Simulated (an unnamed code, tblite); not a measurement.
Removing an electron: GaCl2(CN) (GaCNCl2). Charge 0, multiplicity 1. Geometry: PBE-D4/def2-SVP. The unnamed code, gas phase; energy differences of separate SCF runs; the oxidised species was run as a doublet alone.

```xyz
5

Ga    0.256   -0.242    0.458
Cl    2.162   -1.175    0.246
Cl   -0.702   -0.206    2.363
C    -0.598    0.566   -1.068
N    -1.119    1.057   -1.999
```

The xTB rows come from tblite. HOMO above LUMO, or a gap near zero within one spin, warns that the state may not be the lowest or that an electron is smeared out.

Q: Estimate orbital energies and vertical ionisation energies at: GFN1-xTB; GFN2-xTB; r2SCAN-D4/def2-TZVP; PBE0-D4/def2-TZVP.

A: 
```tsv
level	−HOMO (eV)	vertical IE (eV)	−LUMO (eV)	HOMO–LUMO gap (eV)	remarks
GFN1-xTB	12.81	15.35	7.49	5.32	–
GFN2-xTB	12.37	15.25	8.38	3.98	–
r2SCAN-D4/def2-TZVP	8.75	11.55	3.35	5.40	gap within one spin near zero (+1 doublet)
PBE0-D4/def2-TZVP	9.81	11.87	2.71	7.10	–
```

Run but left out: PBE-D4/def2-TZVP (charge +1 doublet: an occupied level 0.05 eV above an empty one).  Raw xTB energy differences between charge states are shifted by several eV; the methods need an empirical correction for them.
